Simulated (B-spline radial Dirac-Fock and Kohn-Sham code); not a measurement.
**Sg: M4-N67N67 lines in intermediate coupling**

System: atomic seaborgium, configuration [Rn] 5f14 6d5 7s1 (an excited configuration).

Model: relaxed Dirac-Fock hole states (ΔSCF) with Breit and QED corrections and a finite nucleus. Program: a radial finite-basis atomic code. The two-hole levels come from diagonalising the Coulomb interaction among the jj configurations; intensities are independent-particle Coulomb rates. Kinetic energies are from the vacuum level. Correlation and solid-state effects are left out. Open outer shells are spectators and are not coupled to the holes.

| kinetic energy (eV) | J | leading jj holes (weight) | leading LS term (weight) | intensity (%) |
| --- | --- | --- | --- | --- |
| 3995.1 | 0 | N6N6 (0.97) | ¹S0 (0.59) | 0.8 |
| 4010.1 | 2 | N6N6 (0.98) | ¹D2 (0.44) | 4.6 |
| 4016.2 | 4 | N6N6 (1.00) | ³H4 (0.70) | 20.6 |
| 4029.6 | 1 | N6N7 (1.00) | ³P1 (1.00) | 0.5 |
| 4031.8 | 6 | N6N7 (0.99) | ¹I6 (0.93) | 50.9 |
| 4033.7 | 2 | N6N7 (0.96) | ³P2 (0.57) | 0.8 |
| 4040.0 | 3 | N6N7 (1.00) | ³F3 (1.00) | 2.6 |
| 4040.5 | 4 | N6N7 (1.00) | ¹G4 (0.37) | 7.4 |
| 4042.8 | 5 | N6N7 (1.00) | ³H5 (1.00) | 11.1 |
| 4047.1 | 0 | N7N7 (0.97) | ³P0 (0.59) | 0.0 |
| 4058.6 | 2 | N7N7 (0.99) | ¹D2 (0.53) | 0.4 |
| 4065.5 | 4 | N7N7 (1.00) | ³F4 (0.60) | 0.2 |
| 4067.2 | 6 | N7N7 (0.99) | ³H6 (0.93) | 0.1 |

The strongest line, by its leading LS label ¹I6, lies at 4031.8 eV. The mean weight of the leading component is 0.99 in jj and 0.71 in LS coupling, so jj labels describe these levels better.

Values without a named source are computed, but for edge energies of neutral atoms, which are taken from tables.
